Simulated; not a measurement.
```yaml
crystal:
  periodic: [false, false, false]
  atoms:
    - {symbol: C, position_ang: [1.925553, -0.734564, -1.142174]}
    - {symbol: Ti, position_ang: [-0.013582, -1.201935, -0.539768]}
    - {symbol: Cl, position_ang: [0.324646, -3.110884, -0.163609]}
    - {symbol: Cl, position_ang: [-1.119044, -1.549220, -2.461051]}
    - {symbol: O, position_ang: [-0.120590, 0.987424, -1.057852]}
    - {symbol: C, position_ang: [-0.546543, 1.635600, -0.175008]}
    - {symbol: C, position_ang: [-1.413402, 1.598870, 1.268167]}
    - {symbol: C, position_ang: [-1.190876, 0.175443, 1.372205]}
    - {symbol: O, position_ang: [-1.007275, -0.834866, 0.884506]}
    - {symbol: H, position_ang: [2.478575, -2.113509, -1.465232]}
    - {symbol: H, position_ang: [2.278037, -0.469819, 0.193978]}
    - {symbol: H, position_ang: [1.863616, -0.005022, -1.576986]}
    - {symbol: H, position_ang: [-0.611818, 2.985556, -0.369996]}
    - {symbol: H, position_ang: [-1.511024, 2.367768, 1.503110]}
    - {symbol: H, position_ang: [-1.949654, 0.054095, 2.590923]}
basis:
  gaussian: {orbitals: aug-pcseg-2}
hamiltonian: {xc: {name: B3LYP5}, pseudopotentials: {relativity: none}}
accuracy: high
output: {forces: true}
```

```sh
$ dft run in.yaml --threads 5 --pin off --events-out ev --progress --plain --max-ram 66560MiB --backend cuda --devices 0, --max-vram 37GiB
```

It prints (some lines left out):

```
Functional definition: B3LYP5
9087 factors; integrals over basis functions are off by at most 5.9e-9 eV
mean field evaluation 1: about -56465.0784 eV, gradient 1.0e2 eV
mean field evaluation 2: about -56402.8145 eV, gradient 1.7e2 eV
mean field evaluation 4: about -56482.3702 eV, gradient 5.1e1 eV
mean field evaluation 8: about -56487.3811 eV, gradient 8.7e-1 eV
mean field evaluation 16: about -56487.6823 eV, gradient 7.0e-3 eV
mean field evaluation 32: about -56487.6823 eV, gradient 1.1e-7 eV
mean field -56487.68231524 eV, -2075.8840363590 hartree, gradient 5.5e-8 eV, S^2 0.000000; 0 other end points of the search recorded, 0 dependent functions left out
reference -56487.68237219 eV, -2075.8840384518 hartree; 51, 51 occupied and 544, 544 virtual orbitals, 9087 factors
Total energy: -56487.68237219 eV, -2075.8840384518 hartree
Atom 0 at     1.925553    -0.734564    -1.142174 Å, force     2.262193   -17.549829    12.796579 eV/Å
Atom 1 at    -0.013582    -1.201935    -0.539768 Å, force     1.333338     2.606483    -6.666969 eV/Å
Atom 2 at     0.324646    -3.110884    -0.163609 Å, force     1.126454    -5.945693     1.603966 eV/Å
Atom 3 at    -1.119044    -1.549220    -2.461051 Å, force    -0.189974     0.254381    -0.003642 eV/Å
Atom 4 at    -0.120590     0.987424    -1.057852 Å, force     1.017379    -2.993412    -0.961065 eV/Å
Atom 5 at    -0.546543     1.635600    -0.175008 Å, force    -3.958962     9.806688     3.176597 eV/Å
Atom 6 at    -1.413402     1.598870     1.268167 Å, force     8.448300   -27.458367   -14.195008 eV/Å
Atom 7 at    -1.190876     0.175443     1.372205 Å, force    -9.094775    13.375421    13.848537 eV/Å
Atom 8 at    -1.007275    -0.834866     0.884506 Å, force     1.198237    -6.835069    -2.852878 eV/Å
Atom 9 at     2.478575    -2.113509    -1.465232 Å, force    -1.276064     5.018557     0.572539 eV/Å
Atom 10 at     2.278037    -0.469819     0.193978 Å, force    -0.639107    -0.744038    -3.901368 eV/Å
Atom 11 at     1.863616    -0.005022    -1.576986 Å, force     0.090174    13.718195    -9.152552 eV/Å
Atom 12 at    -0.611818     2.985556    -0.369996 Å, force     0.747588    -3.052693    -0.126038 eV/Å
Atom 13 at    -1.511024     2.367768     1.503110 Å, force    -2.962435    20.484015     7.924555 eV/Å
Atom 14 at    -1.949654     0.054095     2.590923 Å, force     1.897655    -0.684638    -2.063252 eV/Å
Dipole moment:     0.150377     0.327607     0.495078 e Å
```

It took 33 s on 5 threads of an AMD EPYC 7R13 on a shared host and a share of an NVIDIA H100 80 GB, with 2.5 GiB of host memory at the peak.
